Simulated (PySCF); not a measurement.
An equivalent PySCF input for At²⁺ (astatine, charge +2), [Xe] 4f14 5d10 6s2 6p3, high-spin 4S determinant, with a scalar-relativistic core potential:

```python
from pyscf import gto, scf, dft, mp, cc
import basis_set_exchange as bse
txt = bse.get_basis("def2-TZVPPD", elements=["At"], fmt="nwchem", header=False)
cut = txt.index("\nECP")
mol = gto.M(atom="At 0 0 0", charge=2, spin=3, symmetry="D2h",
            basis=gto.basis.parse(txt[:cut]),
            ecp={"At": gto.basis.parse_ecp(txt[cut:])})
mf = dft.UKS(mol, xc="PBE0")
mf.irrep_nelec = {'Ag': (4, 4), 'B1g': (1, 1), 'B2g': (1, 1), 'B3g': (1, 1), 'B1u': (2, 1), 'B2u': (2, 1), 'B3u': (2, 1)}
mf.kernel()
```

It reaches the same state as the run whose output follows, with an energy that differs only through the grid. The run itself started from symmetry-adapted Hartree-Fock orbitals and held the occupation by maximum overlap, on a logarithmic radial grid, so the iterations belong to that start.

```
SCF conv_tol = 1e-09
number electrons alpha = 13  beta = 10
XC functionals = PBE0
    C. Adamo and V. Barone.,  J. Chem. Phys. 110, 6158 (1999)
    M. Ernzerhof and G. E. Scuseria.,  J. Chem. Phys. 110, 5029 (1999)
cycle= 1 E= -261.461475077884  delta_E= -0.00478  |g|= 0.00893  |ddm|= 0.441
cycle= 2 E= -261.461499115308  delta_E= -2.4e-05  |g|= 0.00415  |ddm|= 0.0165
cycle= 3 E= -261.461502984952  delta_E= -3.87e-06  |g|= 0.000485  |ddm|= 0.00777
cycle= 4 E= -261.461503045843  delta_E= -6.09e-08  |g|= 1.31e-05  |ddm|= 0.000664
cycle= 5 E= -261.461503045904  delta_E= -6.12e-11  |g|= 6.18e-07  |ddm|= 3.9e-05
converged SCF energy = -261.461503045904  <S^2> = 3.7513993  2S+1 = 4.0006996
```

Energies and moments cover only the electrons outside the core potential. Spin-orbit coupling, which splits the p, d and f shells strongly at this Z, is absent. Spin-orbit coupling is strong in this species (close to jj coupling), so the high-spin LS determinant is a model state, not a physical level.
